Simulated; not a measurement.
The gradient vanishes at this geometry of CoH3, reached from a start meant as the trigonal planar trihydride. Two of the H atoms have paired up on the way, giving the dihydrogen complex HCo(η²-H2).

```xyz
4

Co     0.4310    -0.0237     0.0016
H      1.9742    -0.1088     0.0073
H     -1.1804     0.4689     0.0015
H     -1.2248    -0.3362    -0.0104
```
Charge 0, spin multiplicity 1.

**Question.** Minimum or saddle, according to CAM-B3LYP/def2-TZVP, unrestricted as run?

**Answer.** Minimum. Modes (cm⁻¹): 546, 595, 940, 1447, 1822, 3469. At this level the state lies 14.4 kcal/mol above the end found at multiplicity 3. With <S²> = 1.00, this M_S = 0 solution mixes singlet and triplet and is not a pure singlet.
